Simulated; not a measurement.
Effect of the nuclear size on the astatine ion At+, [Hg] 6p4. All-electron calculation, Dirac Kohn-Sham, BLYP, spin-unpolarised, spherical densities, finite nucleus; open shells fill j = l - 1/2 first; Fermi nuclear charge, rms radius 5.5391 fm. Program: a radial shooting solver on a logarithmic mesh with Libxc functionals. The rms radius is varied about that value; shifts are against it.

rms radius (fm)  total energy shift (eV)  density at nucleus (e/bohr^3)  1s1/2 shift (meV)  2s1/2 shift (meV)  5p1/2 shift (meV)  6s1/2 shift (meV)  6p1/2 shift (meV)  6p3/2 shift (meV)  7s1/2 (empty) shift (meV)
4.9021                             -38.2                      3.713e+06             -15100              -2360              0.151              -4.40              0.289              0.487                     -0.599
5.1957                             -20.9                      3.612e+06              -8250              -1290              0.082              -2.41              0.158              0.267                     -0.328
5.5391                                 0                      3.505e+06              0.000              0.000              0.000              0.000              0.000              0.000                      0.000
6.0819                              34.4                      3.353e+06              13600               2130             -0.130               3.97             -0.260             -0.440                      0.540
6.8962                              89.2                       3.16e+06              35200               5520             -0.324               10.3             -0.673              -1.14                       1.40

Slopes of the eigenvalues against <r^2> in GHz/fm^2, as finite differences over the two radii next to the reference (eigenvalue slopes, not the field-shift constants of lines): 1s1/2 529000, 2s1/2 82800, 5p1/2 -5.12, 6s1/2 154, 6p1/2 -10.1, 6p3/2 -17.1, 7s1/2 (empty) 21.0.

Time and hardware: 5 timed runs behind this took 0.14 s of wall time each, on one thread (processor not recorded).
